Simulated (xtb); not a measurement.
C9H11, charge +1, singlet, geometry from GFN2-xTB (a state made from the parent by changing its charge), atoms displaced at random by about 0.06 Å a coordinate; GFN2-xTB (xtb).

Here is a job for xtb.
```
$ xtb mol.xyz --gfn 2 --chrg 1 --uhf 0 --opt --json

# file mol.xyz
20

C     -0.84390817     2.76542702    -0.38937696
C     -0.40925878     1.41403454    -0.13737243
C     -1.36033944     0.38977542     0.03071615
C     -1.08194772    -0.90017504     0.16882766
C     -1.94260395    -2.01118202     0.37948363
C      0.46112197    -1.22455054     0.16012751
C      1.29291735    -0.24127205     0.00468795
C      2.78537101    -0.60331572    -0.14552088
C      0.98346741     1.14462280    -0.26402516
H     -1.85593854     3.00930736    -0.41536136
H     -0.08801203     3.59358883    -0.61112860
H     -2.37165684     0.61567995     0.12972005
H     -1.81063655    -2.80862296    -0.25353750
H     -3.06684409    -1.69442142     0.51988645
H     -1.86366683    -2.52102977     1.33303599
H      0.67803121    -2.28248865     0.39596939
H      2.93812212    -1.43807812    -0.80907940
H      3.49357359     0.20875873    -0.31957097
H      3.05829539    -1.18229522     0.93965637
H      1.74338796     1.81603243    -0.34733917
```

Output, abridged:

```
   ID    Z sym.   atoms
    1    6 C      1-9
    2    1 H      10-20

           -------------------------------------------------
          |                Calculation Setup                |
           -------------------------------------------------

           -------------------------------------------------
          |                 G F N 2 - x T B                 |
           -------------------------------------------------

          ...................................................
          :                      SETUP                      :
          :.................................................:
          :  # basis functions                  47          :
          :  # atomic orbitals                  47          :
          :  # shells                           29          :
          :  # electrons                        46          :
          :  max. iterations                   250          :
          :  Hamiltonian                  GFN2-xTB          :
          :  restarted?                      false          :
          :  GBSA solvation                  false          :
          :  PC potential                    false          :
          :  electronic temp.          300.0000000     K    :
          :  accuracy                    1.0000000          :
          :  -> integral cutoff          0.2500000E+02      :
          :  -> integral neglect         0.1000000E-07      :
          :  -> SCF convergence          0.1000000E-05 Eh   :
          :  -> wf. convergence          0.1000000E-03 e    :
          :  Broyden damping             0.4000000          :
          :  net charge                          1          :
          :  unpaired electrons                  0          :
          ...................................................

 iter      E             dE          RMSdq      gap      omega  full diag
   1    -24.7233925 -0.247234E+02  0.536E+00    1.74       0.0  T
   2    -24.6712967  0.520958E-01  0.348E+00    0.63       1.0  T
   3    -24.5544228  0.116874E+00  0.363E+00    2.08       1.0  T
   4    -24.7558952 -0.201472E+00  0.129E+00    1.33       1.0  T
   5    -24.7724386 -0.165433E-01  0.626E-01    0.95       1.0  T
   6    -24.7778106 -0.537204E-02  0.265E-01    0.90       1.0  T
   7    -24.7785636 -0.753043E-03  0.150E-01    0.90       1.0  T
   8    -24.7787420 -0.178374E-03  0.858E-02    0.89       1.0  T
   9    -24.7788512 -0.109234E-03  0.164E-02    0.88       1.4  T
  10    -24.7788547 -0.347842E-05  0.599E-03    0.87       3.7  T
  11    -24.7788550 -0.242418E-06  0.337E-03    0.87       6.6  T
  12    -24.7788552 -0.195694E-06  0.658E-04    0.87      34.0  T
  13    -24.7788552 -0.340620E-09  0.482E-04    0.87      46.4  T

   *** convergence criteria satisfied after 13 iterations ***

         :::::::::::::::::::::::::::::::::::::::::::::::::::::
         ::                     SUMMARY                     ::
         :::::::::::::::::::::::::::::::::::::::::::::::::::::
         :: total energy             -24.316107977910 Eh    ::
         :: gradient norm              0.312170675896 Eh/a0 ::
         :: HOMO-LUMO gap              0.874725988719 eV    ::
         ::.................................................::
         :: SCC energy               -24.778808048255 Eh    ::
         :: -> isotropic ES            0.083411744527 Eh    ::
         :: -> anisotropic ES         -0.018399453050 Eh    ::
         :: -> anisotropic XC          0.023895530430 Eh    ::
         :: -> dispersion             -0.013804314967 Eh    ::
         :: repulsion energy           0.462700070346 Eh    ::
         :: add. restraining           0.000000000000 Eh    ::
         :: total charge               1.000000000115 e     ::
         :::::::::::::::::::::::::::::::::::::::::::::::::::::

      -----------------------------------------------------------
     |                   =====================                   |
[...]
 * total energy  :   -24.3161080 Eh     change       -0.2995989E-08 Eh
 * total energy  :   -24.3750063 Eh     change       -0.5889836E-01 Eh
 * total energy  :   -24.3908821 Eh     change       -0.1587577E-01 Eh
 * total energy  :   -24.3928066 Eh     change       -0.1924492E-02 Eh
 * total energy  :   -24.3931974 Eh     change       -0.3908072E-03 Eh
 * total energy  :   -24.3933042 Eh     change       -0.1067760E-03 Eh
 * total energy  :   -24.3933201 Eh     change       -0.1589605E-04 Eh
 * total energy  :   -24.3933306 Eh     change       -0.1049178E-04 Eh
 * total energy  :   -24.3933330 Eh     change       -0.2458859E-05 Eh
   *** GEOMETRY OPTIMIZATION CONVERGED AFTER 9 ITERATIONS ***
         :: total energy             -24.393333039574 Eh    ::
[...]
     1   6 C        2.853    -0.005    28.138     8.694
     2   6 C        2.958     0.055    26.761     8.485
     3   6 C        2.925    -0.005    28.144     8.700
     4   6 C        2.952     0.054    26.787     8.489
     5   6 C        3.759    -0.133    23.116     6.854
     6   6 C        2.932     0.017    27.624     8.620
     7   6 C        2.952     0.054    26.787     8.489
     8   6 C        3.759    -0.133    23.115     6.854
     9   6 C        2.925    -0.005    28.143     8.700
    10   1 H        0.926     0.132     1.521     1.928
    11   1 H        0.926     0.132     1.521     1.928
    12   1 H        0.926     0.099     1.791     2.093
    13   1 H        0.925     0.092     1.857     2.131
    14   1 H        0.925     0.080     1.979     2.200
    15   1 H        0.925     0.093     1.849     2.127
    16   1 H        0.925     0.108     1.715     2.048
    17   1 H        0.925     0.092     1.857     2.131
    18   1 H        0.925     0.080     1.980     2.200
    19   1 H        0.925     0.093     1.850     2.127
    20   1 H        0.926     0.099     1.790     2.092

 Mol. C6AA /au·bohr⁶  :       3716.763318
 Mol. C8AA /au·bohr⁸  :      89954.016721
 Mol. α(0) /au        :         96.890981

Wiberg/Mayer (AO) data.
largest (>0.10) Wiberg bond orders for each atom

 ---------------------------------------------------------------------------
     #   Z sym  total        # sym  WBO       # sym  WBO       # sym  WBO
 ---------------------------------------------------------------------------
     1   6 C    3.867 --     2 C    1.602    11 H    0.963    10 H    0.963
                             6 C    0.135
     2   6 C    3.989 --     1 C    1.602     9 C    1.164     3 C    1.164
     3   6 C    3.974 --     4 C    1.499     2 C    1.164    12 H    0.959
     4   6 C    3.981 --     3 C    1.499     6 C    1.318     5 C    1.042
     5   6 C    3.982 --     4 C    1.042    14 H    0.980    13 H    0.955
                            15 H    0.953
     6   6 C    3.950 --     7 C    1.319     4 C    1.318    16 H    0.960
                             1 C    0.135
     7   6 C    3.981 --     9 C    1.499     6 C    1.319     8 C    1.042
     8   6 C    3.982 --     7 C    1.042    18 H    0.980    17 H    0.955
                            19 H    0.953
     9   6 C    3.973 --     7 C    1.499     2 C    1.164    20 H    0.959
    10   1 H    0.982 --     1 C    0.963
    11   1 H    0.982 --     1 C    0.963
    12   1 H    0.990 --     3 C    0.959
    13   1 H    0.989 --     5 C    0.955
    14   1 H    0.993 --     5 C    0.980
    15   1 H    0.989 --     5 C    0.953
    16   1 H    0.988 --     6 C    0.960
    17   1 H    0.989 --     8 C    0.955
    18   1 H    0.993 --     8 C    0.980
    19   1 H    0.989 --     8 C    0.953
    20   1 H    0.990 --     9 C    0.959
 ---------------------------------------------------------------------------

Topologies differ in total number of bonds
Writing topology from bond orders to xtbtopo.mol

molecular dipole:
                 x           y           z       tot (Debye)
 q only:       -0.188       0.674      -0.084
   full:       -0.214       0.761      -0.095       2.023
molecular quadrupole (traceless):
                xx          xy          yy          xz          yz          zz
 q only:        4.314      -2.282      10.300      -0.862      -4.013     -14.614
  q+dip:        4.712      -3.077      12.943      -0.957      -4.914     -17.655
   full:        3.152      -2.797      10.806      -0.660      -3.963     -13.957

optimized geometry written to: xtbopt.xyz

           -------------------------------------------------
          | TOTAL ENERGY              -24.393333039574 Eh   |
          | GRADIENT NORM               0.000806625492 Eh/α |
          | HOMO-LUMO GAP               1.182753390203 eV   |
           -------------------------------------------------

normal termination of xtb
```
